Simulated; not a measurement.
Values are calculated unless marked as measured or tabulated.
All-electron atom: Ac XLVII in [Kr] 4d7. Code: a radial shooting solver on a logarithmic mesh with Libxc functionals. Model: Dirac Kohn-Sham, PBE, spin-unpolarised, spherical densities, finite nucleus; open shells fill j = l - 1/2 first; Fermi nuclear charge, rms radius 5.6697 fm.

Unscreened Slater integrals over Kohn-Sham orbitals (eV). Large and small components are both included. Empty in this configuration: 5s1/2.

F0(4d5/2,4d5/2): 73.617
F2(4d5/2,4d5/2): 37.402
F4(4d5/2,4d5/2): 25.484
F0(4d5/2,4d3/2): 74.430
F2(4d5/2,4d3/2): 37.715
G2(4d5/2,4d3/2): 37.419
G4(4d5/2,4d3/2): 25.508
F0(4d5/2,4p3/2): 72.948
F2(4d5/2,4p3/2): 37.150
G1(4d5/2,4p3/2): 45.620
G3(4d5/2,4p3/2): 29.375
F0(4d5/2,4p1/2): 75.926
G3(4d5/2,4p1/2): 30.706
F0(4d5/2,5s1/2): 52.459
G2(4d5/2,5s1/2): 6.1504
F0(4d3/2,4d3/2): 75.284
F2(4d3/2,4d3/2): 38.103
F0(4d3/2,4p3/2): 73.723
F2(4d3/2,4p3/2): 37.366
G1(4d3/2,4p3/2): 45.156
G3(4d3/2,4p3/2): 29.184
F0(4d3/2,4p1/2): 76.844
G1(4d3/2,4p1/2): 49.283
F0(4d3/2,5s1/2): 52.734
G2(4d3/2,5s1/2): 5.9477
F0(4p3/2,4p3/2): 72.535
F2(4p3/2,4p3/2): 37.549
F0(4p3/2,4p1/2): 75.364
G2(4p3/2,4p1/2): 37.188
F0(4p3/2,5s1/2): 52.289
G1(4p3/2,5s1/2): 5.5873
F0(4p1/2,4p1/2): 78.761
F0(4p1/2,5s1/2): 53.284
G1(4p1/2,5s1/2): 5.4266
F0(5s1/2,5s1/2): 44.417

Cost: the run behind this took 0.11 s (wall time) on one thread (processor not recorded).
